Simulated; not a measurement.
Reactions of `CC(=N)BO`.

Gas-phase electronic energies from the program, PBE0-D4/def2-TZVP geometries. CBS: MP2 limit from def2 TZ/QZ plus the TZ coupled-cluster correction, frozen cores. This one scheme is used for every species. DFT in def2-TZVPP. For Ge, Mg outer-core shells are correlated without core-valence functions, which leaves a few kJ/mol of doubt a bond. Scalar relativity is left out up to krypton. One conformer a species, not always the lowest.

```json
{"reaction": "`CC(=N)BO` + `[OH][GeH2][SH]` → `C[O][GeH2][SH]` + `N=CBO`", "PBE-D4 (kJ/mol)": "62", "ωB97M-V (kJ/mol)": "62", "CCSD(T)/CBS(def2) (kJ/mol)": "64"}
{"reaction": "`CC(=N)BO` + `N[SiH3]` → `OBN[SiH3]` + `CC=N`", "PBE-D4 (kJ/mol)": "-111", "ωB97M-V (kJ/mol)": "-115", "CCSD(T)/CBS(def2) (kJ/mol)": "-113"}
{"reaction": "`CC(=N)BO` + `OCC=S` → `COCC=S` + `N=CBO`", "PBE-D4 (kJ/mol)": "74", "ωB97M-V (kJ/mol)": "65", "CCSD(T)/CBS(def2) (kJ/mol)": "65"}
{"reaction": "`CC(=N)BO` + CH₄ → `CC(C)=N` + `BO`", "PBE-D4 (kJ/mol)": "34", "ωB97M-V (kJ/mol)": "32", "CCSD(T)/CBS(def2) (kJ/mol)": "33"}
{"reaction": "`CC(=N)BO` + `[CH3][Mg][Cl]` → `CC(=N)BCl` + `[CH3][Mg][OH]`", "PBE-D4 (kJ/mol)": "130", "ωB97M-V (kJ/mol)": "135", "CCSD(T)/CBS(def2) (kJ/mol)": "129"}
{"reaction": "`CC(=N)BO` + `FCC[SiH3]` → `OBCF` + `CC(=N)C[SiH3]`", "PBE-D4 (kJ/mol)": "-10", "ωB97M-V (kJ/mol)": "-8", "CCSD(T)/CBS(def2) (kJ/mol)": "-5"}
{"reaction": "`CC(=N)BO` + `ClBCCl` → `OBCCl` + `CC(=N)BCl`", "PBE-D4 (kJ/mol)": "-15", "ωB97M-V (kJ/mol)": "-15", "CCSD(T)/CBS(def2) (kJ/mol)": "-14"}
```

Largest T1 diagnostic: 0.016, for `OCC=S`.

Wall-clock times of runs on species here (5 to 14 atoms): PBE-D4/def2-TZVPP single point (20 runs), 0.3 to 7 s each; PBE0-D4/def2-TZVP vibrational analysis (17 runs), 1.7 s to 4.8 min each. They ran on 2 to 4 threads of various AMD EPYC, Arm Neoverse and Intel Xeon processors (where recorded). Some hosts were shared, and the program was a development build.
